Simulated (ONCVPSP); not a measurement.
Ga ONCV: all-electron and pseudo phase curves

| Quantity | Value |
| --- | --- |
| Element | Ga (Z = 31) |
| Generator | ONCVPSP 4.0.1 |
| Type | optimised norm-conserving Vanderbilt (ONCV) |
| Functional | PBE |
| Relativity | scalar-relativistic |
| Frozen core | [Ne] |
| Valence charge | 21 |
| Reference configuration | 3s2 3p6 3d10 4s2 4p1 |
| Partial waves | 3s+4s: rc 1.05 bohr, ncon 5, nbas 8, qcut 15 1/bohr, 2 projectors; 3p+4p: rc 0.95 bohr, ncon 5, nbas 8, qcut 16.2 1/bohr, 2 projectors; 3d: rc 0.95 bohr, ncon 5, nbas 10, qcut 18.5 1/bohr, local |
| Local potential | the d channel |
| Core correction | none |

The phase is arctan(r·R′/R) of the radial function R(r), unwrapped; energies in Ha, scanned from -7 to 5 Ha. A pole is an energy at which the radial function vanishes at the test radius. The pseudo phase is shifted by a multiple of π to meet the all-electron one at the reference energy, and phase errors are pseudo minus all-electron; the curves can meet again beyond the range given. Levels narrower than the energy grid can be missing from the lists of poles.

**Question.** For each channel, where are the poles, and over which energies does the pseudopotential scatter like the atom?

**Answer.**

```
channel  radius (bohr)  reference energy (Ha)  poles, all-electron  poles, pseudo  unbroken range about the reference energy with phases within 0.05 rad  phase error 1 Ha above the reference energy (rad)
      s           1.06                  -0.33                -4.34          -4.34                                                        the whole range                                             +0.000
      p           0.97                  -0.09                -1.54          -1.54                                                        the whole range                                             +0.000
      d           0.97                  -0.70                 1.33           1.42                                                              below 3.8                                             +0.004
```

Note: ghosts flagged at negative energy: s at -482.0 eV; no localised positive-energy state flagged. A true bound ghost makes a file unfit for plane-wave use.

Phases in the s channel:

| E (Ha) | all-electron | pseudo |
| --- | --- | --- |
| -6.96 | 0.236 | 0.238 |
| -6.32 | -0.651 | -0.651 |
| -5.68 | -1.200 | -1.200 |
| -5.04 | -1.436 | -1.436 |
| -4.40 | -1.561 | -1.561 |
| -3.76 | -1.643 | -1.643 |
| -3.12 | -1.706 | -1.706 |
| -2.48 | -1.760 | -1.759 |
| -1.84 | -1.811 | -1.811 |
| -1.20 | -1.864 | -1.864 |
| -0.56 | -1.924 | -1.924 |
| 0.08 | -1.996 | -1.995 |
| 0.72 | -2.087 | -2.086 |
| 1.36 | -2.210 | -2.209 |
| 2.00 | -2.385 | -2.384 |
| 2.64 | -2.643 | -2.638 |
| 3.28 | -2.999 | -2.991 |
| 3.92 | -3.405 | -3.392 |
| 4.56 | -3.752 | -3.738 |

Run time: the ONCVPSP run behind this needed 6.5 s (wall time) on one thread (processor not recorded).
